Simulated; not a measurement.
Bh+, 106 electrons, occupied as [Hg] 5f14 6p5.5 6d4 7s2 7p0.5 (fractional occupations, a model configuration). Calculated with a radial shooting solver on a logarithmic mesh with Libxc functionals: scalar-relativistic Kohn-Sham, r2SCAN, spin-polarised, spherical densities, finite nucleus; open shells are filled with parallel spins first (spin-orbit coupling, left out, can overturn this in heavy ions); meta-GGA in the generalised Kohn-Sham scheme; Fermi nuclear charge, rms radius 5.97 fm (estimated from 0.836 A^(1/3) + 0.57 fm).

Normalised radial functions P(r) = r R(r), r in bohr:

r           7p up
0.001701   0.0035
0.002343   0.0056
0.003227   0.0090
0.004444   0.0143
0.006169   0.0223
0.008495   0.0334
0.0117     0.0473
0.01611    0.0617
0.02219    0.0703
0.03055    0.0620
0.04241    0.0240
0.05841   -0.0394
0.08044   -0.0916
0.1108    -0.0688
0.1525     0.0448
0.2118     0.1310
0.2916     0.0303
0.4016    -0.1586
0.5531    -0.1320
0.7616     0.1407
1.057      0.3022
1.456      0.1006
2.005     -0.3012
2.761     -0.5791
3.803     -0.5578
5.279     -0.3252
7.27      -0.1145
10.01     -0.0213

7p up: eigenvalue -8.007 eV, 5 radial nodes at r = 0.0484, 0.137, 0.306, 0.655, 1.59 bohr, <r> = 3.63 bohr, 90 % of the charge inside 5.30 bohr.

Timing: the run behind this took 0.39 s (wall time) on one thread (processor not recorded).
